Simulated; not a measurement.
Charge is removed step by step from the 1s level of Rf3+, starting from [Rn] 5f14 7s1. Calculated with a radial shooting solver on a logarithmic mesh with Libxc functionals: scalar-relativistic Kohn-Sham, PBE, spin-unpolarised, spherical densities, point nucleus.

| removed (e) | E - E(0) (eV) | eigenvalue (eV) | E minus straight line (eV) |
|---|---|---|---|
| 0 | 0.000 | -158346 | 0.000 |
| 0.25 | 39582 | -158831 | -181.237 |
| 0.5 | 79285 | -159315 | -241.180 |
| 0.75 | 119109 | -159794 | -180.479 |
| 1 | 159053 | -160269 | 0.000 |

Removing the whole electron costs 159053 eV by Delta-SCF, against 158346 eV from minus the eigenvalue at the starting occupation. Slater's transition state (half an electron removed) gives 159315 eV. Integrating minus the eigenvalue over the occupation (Janak's theorem) gives 159312 eV. In this scalar-relativistic scheme the density is built from large components alone, so the theorem holds only approximately. The mean slope of the eigenvalue, de/dn, is 1920 eV per electron.

Timing: 5 timed runs behind this needed 0.2 to 0.22 s of wall time each (median 0.21 s), on one thread (processor not recorded).
